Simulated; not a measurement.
Values are calculated unless marked as measured or tabulated.
Question: Level of theory: scalar-relativistic Kohn-Sham, exchange-only LDA, spin-polarised, spherical densities, finite nucleus; open shells are filled with parallel spins first (spin-orbit coupling, left out, can overturn this in heavy ions); Fermi nuclear charge, rms radius of each element as measured or else 0.836 A^(1/3) + 0.57 fm (a radial shooting solver on a logarithmic mesh with Libxc functionals). Response by self-consistent Sternheimer equations with the Hartree and adiabatic exchange-only LDA kernel, the relativistic mass of each level held fixed and spin-orbit coupling left out. For heavy and open-shell atoms this level of theory can miss by tens of per cent. Estimate the static dipole polarisabilities of Br ([Ar] 3d10 4s2 4p5) and Gd+ ([Xe] 4f7 5d1 6s1) and the C6 coefficients of the three pairs.

Answer: alpha = 24.00 and 69.04 bohr^3; C6 = 197.2 (Br-Br), 333.1 (Br-Gd+), 640.6 (Gd+-Gd+) hartree bohr^6.

Timing: of two timed runs behind this, the shorter took 0.76 s of wall time and the longer 1.5 s, on one thread (processor not recorded).
